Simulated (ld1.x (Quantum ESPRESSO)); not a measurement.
**Transferability test, PAW potential for polonium**

- Element: Po
- Generator: ld1.x (Quantum ESPRESSO) 7.5
- Type: PAW
- Functional: LDA (PZ)
- Relativity: non-relativistic
- Frozen core: [Xe] 4f14 5d10
- Valence charge: 6
- Reference configuration: 6s2 6p3.5 (charge +0.5)
- Partial waves: 6s (bound): rcut 1.80, rcutus 2.05 bohr; 6s channel at -0.85 Ry: rcut 1.80, rcutus 2.05 bohr; 6p (bound): rcut 2.15, rcutus 2.65 bohr; 6p channel at 4.2 Ry: rcut 2.15, rcutus 2.65 bohr
- Local potential: all-electron potential smoothed inside 2.30 bohr (lloc = -1)
- Core correction: Bessel-smoothed model core, default radius (core density twice the valence density)
- Augmentation charge: PSQ, inside the norm-conserving radii

Energies are relative to the spin-unpolarised reference configuration 6s2 6p3.5; without spin polarisation the order of configurations can differ from experiment. Not all tests gave a result: test run stopped at test 4 of 9 (negative rho). The frozen-core shift is the all-electron ΔE with the core orbitals held at their reference shape minus the fully relaxed ΔE.

| valence configuration | charge | ΔE all-electron (eV) | error AE − PS (meV) | frozen-core shift (meV) |
| --- | --- | --- | --- | --- |
| 6s2 6p4 | 0 | -3.836 | -0.8 | +1.0 |
| 6s2 6p3 | +1 | 5.654 | -1.6 | +1.9 |
| 6s2 6p2 | +2 | 22.819 | -25 | +27 |

Note: ghost state, extra bound levels that the all-electron valence spectrum of the same l lacks: d at -6.1 eV. A true bound ghost makes a file unfit for plane-wave use.

The calculation behind this needed 1.6 s of wall time on one thread (processor not recorded).
